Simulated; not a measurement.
Program: an electronic-structure code.

input.yaml

```yaml
crystal:
  periodic: [false, false, false]
  atoms:
    - { symbol: O, position_ang: [-0.525885, 0.615495, 2.30152] }
    - { symbol: Si, position_ang: [0.315975, 0.361632, 0.858031] }
    - { symbol: B, position_ang: [0.116596, -1.322274, -0.23652] }
    - { symbol: "N", position_ang: [0.088876, -0.562421, -1.461686] }
    - { symbol: B, position_ang: [-0.381558, 0.72385, -1.011015] }
    - { symbol: H, position_ang: [-0.182756, 1.342782, 2.847718] }
    - { symbol: H, position_ang: [1.760383, 0.783229, 1.005563] }
    - { symbol: H, position_ang: [-0.103207, -2.516656, -0.187589] }
    - { symbol: H, position_ang: [0.067719, -0.931728, -2.419833] }
    - { symbol: H, position_ang: [-0.375885, 0.715495, 2.30152] }
basis:
  gaussian: { orbitals: def2-SVP }
hamiltonian:
  xc: pbe
  dispersion: d4
neb:
  order_check: false
  images: 5
  f_tol: 0.5
  max_iterations: 8
  final_atoms:
    - { symbol: O, position_ang: [-0.03634566, 1.00053978, 2.03722856] }
    - { symbol: Si, position_ang: [1.14520619, 0.70493784, 0.26420426] }
    - { symbol: B, position_ang: [0.33603806, -1.04849774, -0.3302634] }
    - { symbol: "N", position_ang: [0.17376185, -0.59738438, -1.6876223] }
    - { symbol: B, position_ang: [-0.28958973, 0.65577639, -1.15722486] }
    - { symbol: H, position_ang: [0.57612851, 0.99348174, 2.79968445] }
    - { symbol: H, position_ang: [-0.56504559, 0.18168519, 2.12555958] }
    - { symbol: H, position_ang: [-0.03385976, -2.13343777, 0.08815044] }
    - { symbol: H, position_ang: [0.03610339, -1.08100473, -2.57994276] }
    - { symbol: H, position_ang: [-1.25929626, 1.27260467, -1.55697398] }
  initial_path: idpp
```

Command:

```bash
$ dft run input.yaml --threads 2 --pin off --max-ram 3072MiB --backend cpu --events-out ev --progress --plain --runs-dir out
```

Question: What happens when this is run, and what is wrong with the input?

Answer: The last atom was typed 0.18 Å from the first. The program accepted the input, but its numbers aren't properties of this system. The run ended unconverged.

```
WARN: NEB end point (image 0): max|allowed force component| = 2.233e3 eV/Å (the criterion of neb.relax_end_points is 1.000e-1). That is over neb.f_tol: it is no minimum, so the barrier can be far off. Relax it first
NEB end point (image 6): max|allowed force component| = 6.782e-3 eV/Å (the criterion of neb.relax_end_points is 1.000e-1)
NEB iter   1: max|band force component| = 9.327e0 eV/Å  barrier→ = 0.0000 eV  barrier← = 290.9209 eV  Δτ_max = 0.2000 Å  (517 SCF iters)
NEB iter   2: max|band force component| = 3.719e0 eV/Å  barrier→ = 0.0000 eV  barrier← = 290.9209 eV  Δτ_max = 0.2000 Å  (199 SCF iters)
NEB iter   3: max|band force component| = 4.493e0 eV/Å  barrier→ = 0.0000 eV  barrier← = 290.9209 eV  Δτ_max = 0.1041 Å  (192 SCF iters)
NEB iter   4: max|band force component| = 2.545e0 eV/Å  barrier→ = 0.0000 eV  barrier← = 290.9209 eV  Δτ_max = 0.2000 Å  (161 SCF iters)
NEB iter   5: max|band force component| = 2.484e0 eV/Å  barrier→ = 0.0000 eV  barrier← = 290.9209 eV  Δτ_max = 0.1988 Å  (177 SCF iters)
NEB iter   6: max|band force component| = 1.527e0 eV/Å  barrier→ = 0.0000 eV  barrier← = 290.9209 eV  Δτ_max = 0.1993 Å  (169 SCF iters)
NEB iter   7: max|band force component| = 1.179e0 eV/Å  barrier→ = 0.0000 eV  barrier← = 290.9209 eV  Δτ_max = 0.1995 Å  (174 SCF iters)
NEB iter   8: max|band force component| = 7.335e-1 eV/Å  barrier→ = 0.0000 eV  barrier← = 290.9209 eV  Δτ_max = 0.2000 Å  (162 SCF iters)
Error: NEB band did not converge after 8 iterations: max|band force component| = 7.33e-1 eV/Å (threshold 5.0e-1); raise `neb.max_iterations` in a new run, which can start from the last band evaluated (`neb.initial_path`, with `crystal.atoms` and `neb.final_atoms` set to its first and last images), …
```

Timing: the PBE-D4/def2-SVP path search behind this (10 atoms in its input) lasted 44 s of wall time on 2 threads of AMD EPYC 9R14 (Zen 4), with a peak memory of 0.22 GiB. The host was shared, and the program was a development build.
